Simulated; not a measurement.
Isoelectronic series with 39 electrons, each ion in its NIST ground configuration. Method: scalar-relativistic Kohn-Sham, PBEsol, spin-polarised, spherical densities, point nucleus; open shells are filled with parallel spins first (spin-orbit coupling, left out, can overturn this in heavy ions); computed with a radial shooting solver on a logarithmic mesh with Libxc functionals. Total energies (hartree) and orbital eigenvalues (eV) (* marks an orbital that is empty in some or all of the ions):

ion,configuration,E (hartree),4d down*,4d up,4p down,4p up
Ru5+,[Kr] 4d3,-4522.62918,-65.7813,-68.7647,-111.5215,-114.4024
In10+,[Kr] 4d3,-5847.59938,-187.1077,-191.0592,-254.0842,-258.0721
Xe15+,[Kr] 4d3,-7361.94606,-354.8930,-359.7592,-443.7740,-448.7190
Pr20+,[Kr] 4d3,-9071.1008,-567.4286,-573.1890,-679.5335,-685.3773
Gd25+,[Kr] 4d3,-10981.7023,-824.1188,-830.7649,-961.3394,-968.0557
Tm30+,[Kr] 4d3,-13101.6971,-1124.777,-1132.306,-1289.582,-1297.159
W35+,[Kr] 4d3,-15440.5638,-1469.420,-1477.832,-1664.890,-1673.327
Au40+,[Kr] 4d3,-18009.6508,-1858.184,-1867.483,-2088.071,-2097.370
Po45+,[Kr] 4d3,-20822.6588,-2291.289,-2301.479,-2560.079,-2570.248
Ac50+,[Kr] 4d3,-23896.3361,-2769.015,-2780.105,-3082.010,-3093.060
Pu55+,[Kr] 4d3,-27251.5069,-3291.690,-3303.690,-3655.093,-3667.038
Es60+,[Kr] 4d3,-30914.6471,-3859.681,-3872.606,-4280.695,-4293.553
Rf65+,[Kr] 4d3,-34920.4171,-4473.382,-4487.249,-4960.317,-4974.110
Mt70+,[Kr] 4d3,-39315.9804,-5133.203,-5148.033,-5695.593,-5710.347

Run times: 14 timed runs behind this took 0.2 to 0.29 s of wall time each (median 0.21 s), on one thread (processor not recorded).
